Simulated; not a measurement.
Someone proposes this structure and relaxes it. Si(Me)4 (intended: SMILES C[Si](C)(C)C), every atom displaced at random, sigma 0.10 A.

```xyz
17

C     -0.3539    -1.2788    -1.3645
Si     0.0113    -0.1038     0.1714
C     -0.0668     1.8700    -0.8022
C     -1.4189    -0.0438     1.3910
C      1.6587    -0.3432     0.7361
H     -1.3844    -0.9721    -1.9078
H     -0.4311    -2.1807    -1.1754
H      0.2876    -1.1520    -2.1721
H      0.3748     2.6056     0.1613
H     -0.9244     1.9407    -0.9527
H      0.7572     1.8991    -1.4352
H     -2.1720    -0.0851     1.0201
H     -1.2651    -1.2114     1.7655
H     -1.1092     0.5322     2.1081
H      1.6629    -1.3134     1.1300
H      2.4351    -0.5145    -0.1062
H      1.9384     0.3513     1.4326
```
Charge 0, spin multiplicity 1.

### Question
Describe the outcome of relaxing it with PBE/def2-TZVP, restricted as run.

### Answer
After 6 energy evaluations the energy has fallen by 153.8 kcal/mol and the intended bonds are there. Against the start: Newly counted as bonds: C3–H9 (1.29 → 1.10 Å). The end point (Td): minimum.

Final geometry:
```xyz
17

C     -0.4084    -1.2005    -1.4005
Si    -0.0001    -0.0001     0.0003
C      0.0033     1.7675    -0.6670
C     -1.2992    -0.1571     1.3632
C      1.7044    -0.4101     0.7045
H     -1.3976    -0.9870    -1.8331
H     -0.4181    -2.2417    -1.0441
H      0.3320    -1.1327    -2.2119
H      0.2381     2.4933     0.1264
H     -0.9782     2.0373    -1.0860
H      0.7517     1.8914    -1.4645
H     -2.3058     0.0759     0.9837
H     -1.3258    -1.1778     1.7739
H     -1.0890     0.5318     2.1954
H      1.7362    -1.4368     1.1000
H      2.4856    -0.3254    -0.0664
H      1.9713     0.2722     1.5260
```

Bonds are judged by distance (1.2 times the sum of covalent radii, 1.32 for bridging hydrogen, 1.5 where pieces are held stiffly; atoms across a flat four-ring of two O, N, S or halogen bridges, and doubly bridged s-block atoms, are not joined).
